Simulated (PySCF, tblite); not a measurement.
Parent: `[CH3:1][CH:2]([CH3:3])[CH2:4][C@H:5]([CH3:6])[C:7](=[O:8])[Cl:9]` with C1–C2–C4–C5 -173°, C2–C4–C5–C6 178°, C4–C5–C7–O8 -123°, C7H13ClO.

Computed geometry: GFN2-xTB, gas phase. One conformer each, not checked by frequencies here.

```tsv
coordinate of the parent	value
C1–C2	1.528 Å
C2–C3	1.527 Å
C2–C4	1.534 Å
C4–C5	1.534 Å
C5–C6	1.532 Å
C5–C7	1.499 Å
C7=O8	1.185 Å
C7–Cl9	1.773 Å
C1–C2–C3	110.1°
C1–C2–C4	109.3°
C3–C2–C4	111.9°
C2–C4–C5	114.0°
C4–C5–C6	110.9°
C4–C5–C7	111.2°
C6–C5–C7	109.5°
C5–C7–O8	128.0°
C5–C7–Cl9	113.0°
O8–C7–Cl9	119.0°
```

**Question.** How does the shared frame change in `[CH3:1][O:2][CH2:3][C@@H:4]([CH3:5])[C:6](=[O:7])[Cl:8]` with C1–O2–C3–C4 173°, O2–C3–C4–C5 168°, C3–C4–C6–O7 -28°, C5H9ClO2? Atoms pair as C4 = C3, C5 = C4, C6 = C5, C7 = C6, O8 = O7, Cl9 = Cl8 (parent first).

**Answer.** 
```csv
parent,relative,value in the relative,change
C4–C5,C3–C4,1.530 Å,-0.004
C5–C6,C4–C5,1.532 Å,0.000
C5–C7,C4–C6,1.503 Å,+0.004
C7=O8,C6=O7,1.183 Å,-0.002
C7–Cl9,C6–Cl8,1.769 Å,-0.004
C4–C5–C6,C3–C4–C5,112.1°,+1.2
C4–C5–C7,C3–C4–C6,109.4°,-1.8
C6–C5–C7,C5–C4–C6,108.0°,-1.5
C5–C7–O8,C4–C6–O7,128.5°,+0.5
C5–C7–Cl9,C4–C6–Cl8,111.7°,-1.3
O8–C7–Cl9,O7–C6–Cl8,119.7°,+0.7
```

Of the parent's bonds, C4–C5, C5–C7 and C7–Cl9 change most and about equally (-0.004 to +0.004 Å). Bonds of the relative outside the shared frame: C1–O2 1.405, O2–C3 1.407 Å. Point group C1 → C1.

**Question.** How does the shared frame change in `[CH3:1][C@H:2]([CH2:3][F:4])[C:5](=[O:6])[Cl:7]` with C1–C2–C3–F4 167°, C1–C2–C5–O6 96°, C4H6ClFO? Atoms pair as C4 = C3, C5 = C2, C6 = C1, C7 = C5, O8 = O6, Cl9 = Cl7 (parent first).

**Answer.** 
```tsv
parent	relative	value in the relative	change
C4–C5	C3–C2	1.529 Å	-0.005
C5–C6	C2–C1	1.533 Å	+0.001
C5–C7	C2–C5	1.507 Å	+0.008
C7=O8	C5=O6	1.183 Å	-0.002
C7–Cl9	C5–Cl7	1.767 Å	-0.006
C4–C5–C6	C3–C2–C1	111.0°	+0.1
C4–C5–C7	C3–C2–C5	110.1°	-1.1
C6–C5–C7	C1–C2–C5	107.8°	-1.7
C5–C7–O8	C2–C5–O6	128.1°	+0.1
C5–C7–Cl9	C2–C5–Cl7	111.7°	-1.3
O8–C7–Cl9	O6–C5–Cl7	120.1°	+1.1
```

Of the parent's bonds, C5–C7 changes most (+0.008 Å). Bonds of the relative outside the shared frame: C3–F4 1.370 Å. Point group C1 → C1.

**Question.** How does the shared frame change in `[CH2:1]=[CH:2][CH2:3][C@@H:4]([CH3:5])[C:6](=[O:7])[Cl:8]` with C1–C2–C3–C4 121°, C2–C3–C4–C5 174°, C3–C4–C6–O7 -87°, C6H9ClO? Atoms pair as C1 = C1, C2 = C2, C4 = C3, C5 = C4, C6 = C5, C7 = C6, O8 = O7, Cl9 = Cl8 (parent first).

**Answer.** 
| parent | relative | value in the relative | change |
| --- | --- | --- | --- |
| C1–C2 | C1=C2 | 1.319 Å | -0.209 |
| C2–C4 | C2–C3 | 1.496 Å | -0.038 |
| C4–C5 | C3–C4 | 1.546 Å | +0.012 |
| C5–C6 | C4–C5 | 1.528 Å | -0.004 |
| C5–C7 | C4–C6 | 1.499 Å | 0.000 |
| C7=O8 | C6=O7 | 1.184 Å | -0.001 |
| C7–Cl9 | C6–Cl8 | 1.773 Å | 0.000 |
| C1–C2–C4 | C1–C2–C3 | 124.2° | +14.9 |
| C2–C4–C5 | C2–C3–C4 | 112.5° | -1.5 |
| C4–C5–C6 | C3–C4–C5 | 110.9° | 0.0 |
| C4–C5–C7 | C3–C4–C6 | 106.9° | -4.3 |
| C6–C5–C7 | C5–C4–C6 | 109.6° | +0.1 |
| C5–C7–O8 | C4–C6–O7 | 128.0° | 0.0 |
| C5–C7–Cl9 | C4–C6–Cl8 | 112.4° | -0.6 |
| O8–C7–Cl9 | O7–C6–Cl8 | 119.5° | +0.5 |

Of the parent's bonds, C1–C2 changes most (-0.209 Å). Point group C1 → C1.

Time and hardware: 3 of the runs behind this (inputs of 13 to 17 atoms) took 0.33 to 20 s of wall time each, on one thread of Arm Neoverse V2 or Intel Xeon 6975P-C (where recorded). Some hosts were shared, so the times are rough.
